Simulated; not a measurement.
`C[CH](O)[SnH3]` and `CC(N)O` differ in one atom or group.

PBE0-D4/def2-TZVP geometries, multiplicity 1. Each molecule was computed in one conformer, which needn't be the lowest.

Elements past krypton have def2 core potentials.

```csv
property,`C[CH](O)[SnH3]`
HOMO energy (B3LYP/def2-TZVPP) / eV,-7.35
LUMO energy (PBE0/def2-TZVPP) / eV,0.35
HOMO–LUMO gap (PBE/def2-TZVPP) / eV,5.84
size of the dipole moment (ωB97M-V/def2-TZVPP) / D,1.98
LUMO energy (B3LYP/def2-TZVPP) / eV,0.09
HOMO–LUMO gap (ωB97M-V/def2-TZVPP) / eV,11.40
```

Question: Give the same properties after the change, and the shifts. (An estimate is asked.)

Answer: the program gave:
```csv
property,`CC(N)O`,shift
HOMO energy (B3LYP/def2-TZVPP) / eV,-6.97,0.38
LUMO energy (PBE0/def2-TZVPP) / eV,0.81,0.46
HOMO–LUMO gap (PBE/def2-TZVPP) / eV,5.61,-0.23
size of the dipole moment (ωB97M-V/def2-TZVPP) / D,1.53,-0.45
LUMO energy (B3LYP/def2-TZVPP) / eV,0.42,0.33
HOMO–LUMO gap (ωB97M-V/def2-TZVPP) / eV,11.85,0.45
```

With PBE0 the HOMO rises by 0.32 eV and the LUMO rises by 0.46 eV, so the gap widens by about 0.14 eV. PBE moves the HOMO by 0.60 eV and ωB97M-V by 0.05 eV. Dipoles are sizes alone; their direction can turn.

B3LYP here is the variant with VWN-RPA as its local correlation; programs differ in this.

Positive LUMOs are unbound, so they and the gaps depend on the basis.

Wall-clock times of runs on species here (11 to 12 atoms): PBE0-D4/def2-TZVPP single point (2 runs), 2.4 to 3 s each on 2 to 4 threads; wB97M-V/def2-TZVPP single point (2 runs), 10 to 13 s each on 2 to 4 threads; PBE0-D4/def2-TZVP relaxation (2 runs), 18 to 25 s each on 2 to 4 threads; PBE0-D4/def2-TZVP vibrational analysis, 2.1 min on 2 threads. The processor was Arm Neoverse V2. The hosts were shared, and the program was a development build.
